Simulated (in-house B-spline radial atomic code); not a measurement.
# Ionising U IX (U8+) with different functionals

Computed with an all-electron radial atomic-structure program (B-spline basis): scalar-relativistic (spin-free X2C) Hamiltonian, Fermi nucleus of rms radius 5.8571 fm, spin-polarised at highest spin, spherical fractional occupations for the functionals, the average over the highest-spin determinants for Hartree-Fock. The ionisation energy is the difference of two self-consistent energies, [Xe] 4f14 5d10 6s2 6p4 → [Xe] 4f14 5d10 6s2 6p3, without Breit or QED terms; ε is the level of the shell that loses the electron (its least bound occupied spin orbital). There is no spin-orbit coupling in this Hamiltonian.

Hybrids are left out here: with spherical fractional occupations of an open shell their exact exchange keeps a self-interaction that integer-occupation calculations don't have.

```json
{"method": "Hartree-Fock", "rung": "Hartree-Fock", "ΔSCF (eV)": "117.43", "-ε(6p) (eV)": "117.81"}
{"method": "LDA VWN5", "rung": "LDA", "ΔSCF (eV)": "119.86", "-ε(6p) (eV)": "113.11"}
{"method": "LDA PW92", "rung": "LDA", "ΔSCF (eV)": "?", "-ε(6p) (eV)": "?"}
{"method": "LDA exchange-only", "rung": "LDA", "ΔSCF (eV)": "117.72", "-ε(6p) (eV)": "111.11"}
{"method": "PBE", "rung": "GGA", "ΔSCF (eV)": "119.17", "-ε(6p) (eV)": "112.49"}
{"method": "PBEsol", "rung": "GGA", "ΔSCF (eV)": "119.22", "-ε(6p) (eV)": "112.59"}
{"method": "BLYP", "rung": "GGA", "ΔSCF (eV)": "119.23", "-ε(6p) (eV)": "112.44"}
{"method": "RPBE", "rung": "GGA", "ΔSCF (eV)": "118.93", "-ε(6p) (eV)": "112.31"}
{"method": "PW91", "rung": "GGA", "ΔSCF (eV)": "119.31", "-ε(6p) (eV)": "112.63"}
{"method": "BP86", "rung": "GGA", "ΔSCF (eV)": "119.40", "-ε(6p) (eV)": "112.72"}
{"method": "AM05", "rung": "GGA", "ΔSCF (eV)": "119.22", "-ε(6p) (eV)": "112.62"}
{"method": "OLYP", "rung": "GGA", "ΔSCF (eV)": "118.84", "-ε(6p) (eV)": "112.30"}
{"method": "TPSS", "rung": "meta-GGA", "ΔSCF (eV)": "118.89", "-ε(6p) (eV)": "112.36"}
{"method": "SCAN", "rung": "meta-GGA", "ΔSCF (eV)": "118.91", "-ε(6p) (eV)": "112.38"}
{"method": "r2SCAN", "rung": "meta-GGA", "ΔSCF (eV)": "118.40", "-ε(6p) (eV)": "112.20"}
{"method": "revTPSS", "rung": "meta-GGA", "ΔSCF (eV)": "?", "-ε(6p) (eV)": "?"}
```

Problem. What does revTPSS give?

Solution. ΔSCF 118.81 eV, and -ε(6p) = 112.32 eV.

Problem. What does LDA PW92 give?

Solution. ΔSCF 119.86 eV, and -ε(6p) = 113.10 eV.

Problem. How do they compare with the NIST value?

Solution. NIST lists 116 eV ± 2.2 (tabulated theory, ground level to ground level). Errors run from +1.43 to +3.86 eV; all lie within about twice that uncertainty, so the table can't rank the methods. Hartree-Fock also lacks correlation.

Timing: 16 timed runs behind this took 0.22 to 0.73 s of wall time each (median 0.36 s), on one thread (processor not recorded).
